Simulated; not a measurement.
One geometry of Ta(CH2)Cl3 (CH₂Cl₃Ta), several levels of theory.

```yaml
crystal:
  periodic: [false, false, false]
  atoms:
    - {symbol: Ta, position_ang: [0.034647, 0.062878, -0.721956]}
    - {symbol: C, position_ang: [0.023010, 0.033953, 1.188419]}
    - {symbol: H, position_ang: [-0.805531, 0.448792, 1.786001]}
    - {symbol: H, position_ang: [0.804656, -0.467769, 1.782538]}
    - {symbol: Cl, position_ang: [2.237204, -0.099297, -1.338031]}
    - {symbol: Cl, position_ang: [-1.218706, 1.884655, -1.328824]}
    - {symbol: Cl, position_ang: [-1.075280, -1.863221, -1.368136]}
basis:
  gaussian: {orbitals: def2-TZVP, initial_orbitals: start.molden}
hamiltonian: {xc: hf}
scf: {omitted_lower_state_checks: [starts]}
output: {orbitals: {seedname: orbitals}}
```

The file start.molden holds the orbitals of an earlier run on this structure, at another level or in another basis.

```sh
$ dft run in.yaml --threads 4 --pin off --events-out ev --progress --plain --max-ram 3916MiB
```

Output, abridged:

```
Functional definition: HF
1821 factors; their error is unknown
mean field evaluation 1: about -40111.8347 eV, gradient 4.2e1 eV
mean field evaluation 2: about -40112.9527 eV, gradient 1.8e0 eV
mean field evaluation 4: about -40113.4757 eV, gradient 5.4e-1 eV
mean field -40113.47588297 eV, -1474.1430488085 hartree, gradient 2.3e-5 eV, S^2 0.000000; 0 other end points of the search recorded, 0 dependent functions left out
reference -40113.47588297 eV, -1474.1430488085 hartree; 36, 36 occupied and 158, 158 virtual orbitals, 1821 factors
Total energy: -40113.47588297 eV, -1474.1430488085 hartree
Checks for a lower state left out: starts
```

Hardware: 4 threads of Arm Neoverse V1 on a shared host. Wall time 2.2 s, peak host memory 0.58 GiB.

The first input with `hamiltonian: {xc: pbe, dispersion: d4}` (abridged; 2.4 s):

```
Functional definition: PBE
mean field -40179.85608413 eV, -1476.5824762071 hartree, gradient 1.8e-5 eV, S^2 0.000000
Total energy: -40180.09959869 eV, -1476.5914252023 hartree
Checks for a lower state left out: starts
```

The first input with `correlation: {method: ccsd_t}` and without the key `hamiltonian` (abridged; 98 s):

```
Functional definition: HF
mean field evaluation 16: about -40106.9563 eV, gradient 1.2e0 eV
mean field evaluation 32: about -40107.0714 eV, gradient 1.3e-2 eV
mean field -40113.47606982 eV, -1474.1430556751 hartree, gradient 1.4e-6 eV, S^2 0.000000; unrestricted orbitals would lower it
16 core orbitals not correlated: weight in the atoms' cores, before any rotation towards them, 1.000 or more for the frozen orbitals, at most 0.000 for the correlated occupied ones
second order -29.35331610 eV of doubles, -0.00000000 eV of singles
cycle   1  -29.08616739 eV  change    2.7e-1 eV  update   1.7e-1
cycle   2  -29.87494768 eV  change   -7.9e-1 eV  update   7.7e-2
cycle   3  -30.13655805 eV  change   -2.6e-1 eV  update   2.8e-2
cycle   4  -30.13013141 eV  change    6.4e-3 eV  update   9.7e-3
cycle   5  -30.11924375 eV  change    1.1e-2 eV  update   3.6e-3
cycle   6  -30.11981666 eV  change   -5.7e-4 eV  update   1.3e-3
cycle   7  -30.11947304 eV  change    3.4e-4 eV  update   6.9e-4
cycle   8  -30.11943393 eV  change    3.9e-5 eV  update   3.5e-4
cycle   9  -30.11965903 eV  change   -2.3e-4 eV  update   1.9e-4
cycle  10  -30.11953776 eV  change    1.2e-4 eV  update   7.9e-5
cycle  11  -30.11952328 eV  change    1.4e-5 eV  update   4.0e-5
cycle  12  -30.11958320 eV  change   -6.0e-5 eV  update   1.6e-5
cycle  13  -30.11958271 eV  change    4.8e-7 eV  update   6.7e-6
perturbative correction -1.53511305 eV, -0.0564143642 hartree
Total energy: -40145.13076558 eV, -1475.3063442882 hartree
Checks for a lower state left out: starts
```

First input, but with `hamiltonian: {xc: {name: BHLYP}, dispersion: d4}` (abridged; 3.9 s):

```
Functional definition: BHLYP
mean field -40191.39675236 eV, -1477.0065879420 hartree, gradient 2.4e-5 eV, S^2 0.000000
Total energy: -40191.77887252 eV, -1477.0206305990 hartree
Checks for a lower state left out: starts
```

The first input with `hamiltonian: {xc: {name: revPBE}, dispersion: d4}` (abridged; 2.4 s):

```
Functional definition: revPBE
mean field -40190.23170713 eV, -1476.9637733194 hartree, gradient 1.7e-5 eV, S^2 0.000000
Total energy: -40190.75462065 eV, -1476.9829900371 hartree
Checks for a lower state left out: starts
```

The first input with `hamiltonian: {xc: {name: wB97M-V}}` (abridged; 12 s):

```
Functional definition: wB97M-V
mean field -40190.74089094 eV, -1476.9824854795 hartree, gradient 1.6e-5 eV, S^2 0.000000
Total energy: -40190.74093713 eV, -1476.9824871770 hartree
Checks for a lower state left out: starts
```

As the first input, with `hamiltonian: {xc: {name: B2PLYP}}` and without the key `output` (abridged; 6 s):

```
Functional definition: B2PLYP
mean field -40170.74942873 eV, -1476.2478127937 hartree, gradient 1.7e-6 eV, S^2 0.000000
16 core orbitals not correlated: weight in the atoms' cores, before any rotation towards them, 1.000 or more for the frozen orbitals, at most 0.000 for the correlated occupied ones
second order -36.35677300 eV of doubles, -0.00000000 eV of singles
Total energy: -40180.56594314 eV, -1476.6085630446 hartree
Checks for a lower state left out: starts
```

Geometry: r2SCAN-D4/def2-SVP.

In the def2 sets Ta takes a core potential; there is no spin–orbit coupling. Correlated methods freeze 16 core orbitals; core or outer-core shells of Ta are correlated, in sets that lack core-valence functions. At HF/def2-TZVP, CCSD(T)/def2-TZVP the restricted singlet (for correlated methods, its reference) is unstable: a solution with broken spin symmetry lies lower. The restricted singlet is unstable towards broken spin symmetry in Hartree–Fock (as tested in another run); at PBE-D4/def2-TZVP, BHLYP-D4/def2-TZVP, revPBE-D4/def2-TZVP, ωB97M-V/def2-TZVP and others this wasn't settled.
